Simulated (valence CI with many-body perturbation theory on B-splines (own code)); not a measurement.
## Th67+: E2, M1 decay

Method: configuration interaction combined with many-body perturbation theory (CI+MBPT): five valence electrons over a frozen Dirac-Fock core [Ar], a basis of 7 s, 7 p, 8 d, 6 f, 4 g, 1 h functions for each j, with the one-electron correlation potential Σ1 (screened to all orders), the two-electron term Σ2, the three-electron term Σ3, Breit, model QED; selected single and double excitations, second order for the rest (own B-spline code, finite nucleus).

No measured spectrum was set against this ion. As an estimate, large intervals hold to a few tenths of a per cent, small ones and those within an open d or f shell to about a per cent. The list stops below the first excitations out of the core. Only levels of the ground parity were solved; by the run's estimate the other parity begins above the list, which can be wrong where configurations are misplaced.

Lines 1 to 16 of 16 in falling wavelength, among levels below 326.12 eV, chosen from the decays that carry over 1 % of a level's rate. Wavelengths and rates use the calculated energies. Electric multipoles are in the length gauge, E1 and E2 with the static RPA response of the core. Weak lines are less certain than strong ones. Lines between different terms over intervals too small for the method are left out, as are lines whose strength nearly cancels. The highest levels of a list are the least certain. Branching is blank where the lifetime is uncertain.

Levels are named by their leading jj configuration (3d3/2^4 stands for four electrons in 3d with j = 3/2), which in mixed levels can hold well under half, so a name can repeat and another be missing. Letters in brackets count levels of one name in rising energy.

| λ vac (nm) | Upper | Lower | Type | A (s⁻¹) | Branch % |
| --- | --- | --- | --- | --- | --- |
| 2729 | (3d3/2^3 3d5/2^2) J=11/2 | (3d3/2^3 3d5/2^2) J=7/2 [a] | E2 | 1.98e-11 |  |
| 146.1 | (3d3/2^3 3d5/2^2) J=9/2 | (3d3/2^3 3d5/2^2) J=11/2 | M1 | 2.18e+03 | 15.3 |
| 138.7 | (3d3/2^3 3d5/2^2) J=9/2 | (3d3/2^3 3d5/2^2) J=7/2 [a] | M1 | 2.82e+03 | 19.8 |
| 66.45 | (3d3/2^3 3d5/2^2) J=1/2 | (3d3/2^3 3d5/2^2) J=3/2 [a] | M1 | 5.57e+04 | 64.2 |
| 43.58 | (3d3/2^3 3d5/2^2) J=5/2 [b] | (3d3/2^3 3d5/2^2) J=5/2 [a] | M1 | 6.54e+04 | 11.8 |
| 29.38 | (3d3/2^3 3d5/2^2) J=3/2 [b] | (3d3/2^3 3d5/2^2) J=3/2 [a] | M1 | 6.26e+04 | 2.0 |
| 20.93 | (3d3/2^3 3d5/2^2) J=3/2 [b] | (3d3/2^3 3d5/2^2) J=5/2 [a] | M1 | 4.40e+04 | 1.4 |
| 7.577 | (3d3/2^3 3d5/2^2) J=5/2 [a] | (3d3/2^4 3d5/2) J=5/2 | M1 | 6.67e+07 | 100.0 |
| 6.994 | (3d3/2^3 3d5/2^2) J=7/2 [a] | (3d3/2^4 3d5/2) J=5/2 | M1 | 2.82e+07 | 99.9 |
| 6.862 | (3d3/2^3 3d5/2^2) J=3/2 [a] | (3d3/2^4 3d5/2) J=5/2 | M1 | 6.05e+07 | 100.0 |
| 6.658 | (3d3/2^3 3d5/2^2) J=9/2 | (3d3/2^4 3d5/2) J=5/2 | E2 | 9.23e+03 | 64.9 |
| 6.455 | (3d3/2^3 3d5/2^2) J=5/2 [b] | (3d3/2^4 3d5/2) J=5/2 | M1 | 4.44e+05 | 80.3 |
| 6.455 | (3d3/2^3 3d5/2^2) J=5/2 [b] | (3d3/2^4 3d5/2) J=5/2 | E2 | 3.83e+04 | 6.9 |
| 6.287 | (3d3/2^3 3d5/2^2) J=7/2 [b] | (3d3/2^4 3d5/2) J=5/2 | M1 | 1.83e+06 | 99.5 |
| 6.220 | (3d3/2^3 3d5/2^2) J=1/2 | (3d3/2^4 3d5/2) J=5/2 | E2 | 3.10e+04 | 35.8 |
| 5.563 | (3d3/2^3 3d5/2^2) J=3/2 [b] | (3d3/2^4 3d5/2) J=5/2 | M1 | 2.98e+06 | 94.8 |

Timing: the calculation behind this needed 95 s (wall time) on one thread of Arm Neoverse V1. The host was shared, so the time is rough.
